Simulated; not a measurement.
Input:

Input:
```yaml
crystal:
  periodic: [false, false, false]
  atoms:
    - {symbol: C, position_ang: [-2.56347192, -0.75486361, -0.35210820]}
    - {symbol: C, position_ang: [-1.64960563, 0.34729727, -0.74950952]}
    - {symbol: C, position_ang: [-0.38021253, 0.60388339, -0.01576454]}
    - {symbol: C, position_ang: [0.72185528, -0.41519583, -0.34772363]}
    - {symbol: C, position_ang: [2.01706677, -0.19491245, 0.38462161]}
    - {symbol: O, position_ang: [2.21817350, 0.67914153, 1.18692741]}
    - {symbol: H, position_ang: [-2.65184070, -0.82622487, 0.73686256]}
    - {symbol: H, position_ang: [-2.20839018, -1.73923408, -0.69669777]}
    - {symbol: H, position_ang: [-3.56394599, -0.62384801, -0.76791236]}
    - {symbol: H, position_ang: [-1.81098845, 0.84246772, -1.69953777]}
    - {symbol: H, position_ang: [-0.55232566, 0.57115415, 1.06509460]}
    - {symbol: H, position_ang: [-0.00091591, 1.60363482, -0.23536377]}
    - {symbol: H, position_ang: [0.39774847, -1.43957449, -0.12614673]}
    - {symbol: H, position_ang: [0.95040437, -0.41837665, -1.42074396]}
    - {symbol: H, position_ang: [2.82107419, -0.92038363, 0.13193175]}
basis:
  gaussian:
    orbitals: def2-TZVPD
hamiltonian:
  xc: {name: r2SCANh}
magnetization: {spin_polarized: true, initial_magnetization: 1}
output: {forces: true}
```

### Question
Which total energy does the run end on?

### Answer
-271.03911 Eh (r2SCANh/def2-TZVPD). The basis has 306 functions.

It need not be the lowest isomer of its formula.
